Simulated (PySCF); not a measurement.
**A survey of 17O NMR shifts**

- structure optimised with GFN2-xTB
- shieldings: GIAO PBE0/pcSseg-1
- code: PySCF
- averaged over atoms made equivalent by symmetry, fast rotation or ring inversion, non-relativistic Hamiltonian, no solvent model, one conformer

Shieldings were converted by a linear fit to measured shifts: 17O: δ = 266.70 − 0.911σ (rms 10.7 ppm, 155 shifts, 12.2 ppm with the 3 outliers that the fit left out vs liquid water, solution or neat liquid). Occasional misses reach two or three times the rms, and more in compound classes unlike the fitted ones.

(1) Give the 17O shifts of `COCCP(C)C`, `CC(C)(C)[C@@H]1CC[P@@H]1=O`, `C[C@@H]1CC[P@@H](=O)C[C@H]1C`, `O[Si@@H]([SiH3])O[SiH3]`, `[O-][n+]1ccc(O)cc1`, `O=CO`.

(2) Match the shifts 67.3, 31.9, -7.7 ppm to `COCCP(C)C`, `CP(C)(=O)C1CCCC1`, `CCCCP1(=O)CCC1`.

Answers

(1) 
```tsv
compound	environment	δ (ppm)
COCCP(C)C	ether oxygen	-7.7
CC(C)(C)[C@@H]1CC[P@@H]1=O	P=O oxygen	55.5
C[C@@H]1CC[P@@H](=O)C[C@H]1C	P=O oxygen	48.8
[OH:1][Si@@H:2]([SiH3:3])[O:4][SiH3:5]	O1: oxygen bonded to Si, H	16.6
[OH:1][Si@@H:2]([SiH3:3])[O:4][SiH3:5]	O4: oxygen bonded to 2 Si	12.5
[O-:1][n+:2]1[cH:3][cH:4][c:5]([OH:6])[cH:7][cH:8]1	O1: oxygen bonded to N	356.5
[O-:1][n+:2]1[cH:3][cH:4][c:5]([OH:6])[cH:7][cH:8]1	O6: phenol-type oxygen	73.0
[O:1]=[CH:2][OH:3]	O1: carbonyl oxygen	366.9
[O:1]=[CH:2][OH:3]	O3: acid hydroxyl oxygen	151.6
```

(2) 67.3: CCCCP1(=O)CCC1 (P=O oxygen); 31.9: CP(C)(=O)C1CCCC1 (P=O oxygen); -7.7: COCCP(C)C (ether oxygen).

In solution the two oxygens of a carboxylic acid give one averaged line by proton exchange, and hydrogen bonding shields acid and N–H amide carbonyl oxygens by tens of ppm; neither is in these numbers.

Time and hardware: 9 timed runs behind this (PBE0/pcSseg-1 NMR shielding; inputs of 5 to 24 atoms) took 1.9 s to 3 min of wall time each (median 82 s), on one thread of various Arm Neoverse and Intel Xeon processors (where recorded). Some hosts were shared with other jobs.
